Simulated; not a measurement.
Two structures of C2H7FSi, closed shell, reached by relaxing down either side of one saddle point (PBE0-D4/def2-TZVP). Energies are electronic, without zero-point energy. Computed with an electronic-structure code (basis: def2-TZVPP and def2-QZVPP); correlated methods freeze the cores. Extrapolation: Hartree–Fock as exp(−7.88 √X), correlation as X^−2.97. First:

```tsv
atom	x (Å)	y (Å)	z (Å)
Si1	0.4155	0.0191	-0.5616
F2	-0.0784	0.5315	-2.0043
H3	1.8446	-0.3650	-0.7169
C4	0.2463	1.4231	0.6415
C5	-0.6078	-1.4562	-0.0887
H6	0.6123	1.1266	1.6285
H7	0.8246	2.2904	0.3150
H8	-0.7979	1.7286	0.7456
H9	-0.2764	-1.8586	0.8728
H10	-0.5190	-2.2498	-0.8340
H11	-1.6638	-1.1897	0.0020
```

Second:

Si1  (0.231, 0.047, -0.451)
F2  (1.689, 0.339, -3.330)
H3  (1.263, 0.254, -2.489)
C4  (0.122, 1.274, 0.971)
C5  (-0.743, -1.399, 0.256)
H6  (0.886, 0.954, 1.696)
H7  (0.364, 2.297, 0.680)
H8  (-0.836, 1.252, 1.499)
H9  (-0.611, -1.537, 1.333)
H10  (-0.563, -2.340, -0.266)
H11  (-1.803, -1.142, 0.100)
(Å)

(1) Which bonds change from the first to the second?

(2) Give the saddle point's structure and its height above each. (An estimate is asked for; the value comes from the calculation.)

No T1 diagnostic of these runs exceeds 0.014. The restricted Hartree–Fock reference is unstable towards an unrestricted one at one or more of these structures.

## Answers

(1) C₂H₇FSi (C[SiH](C)F) → C₂H₆Si (C[Si]C) + HF; bonds formed: F2–H3; bonds broken: Si1–F2, Si1–H3.

(2) The calculation gives: 394.4 kJ/mol above the first and 46.7 kJ/mol above the second (CCSD(T) at an estimated basis limit (MP2 extrapolated from triple and quadruple zeta, plus CCSD(T) − MP2 in triple zeta)).
```csv
atom,x (Å),y (Å),z (Å)
Si1,0.7861,-0.1783,-0.2202
F2,0.3611,0.4304,-2.1213
H3,1.3631,0.0548,-1.8095
C4,0.2477,1.3270,0.7613
C5,-0.5763,-1.4381,0.0564
H6,0.3200,1.1021,1.8317
H7,0.8735,2.1973,0.5591
H8,-0.7960,1.5785,0.5476
H9,-0.5774,-1.7451,1.1083
H10,-0.4469,-2.3316,-0.5554
H11,-1.5549,-0.9970,-0.1580
```

Losses and insertions of silylenes and their heavier kin drive the gas-phase chemistry of silicon and germanium vapour deposition.

For scale, one of the runs: CCSD(T)/def2-TZVPP, 233 basis functions, launched by `dft run in.yaml --threads 4 --pin off --events-out ev --progress --plain --max-ram 9574MiB`. Time: 98 s of wall clock on 4 CPU threads of an Arm Neoverse V1; the host was shared. Peak host memory: 4.2 GiB.
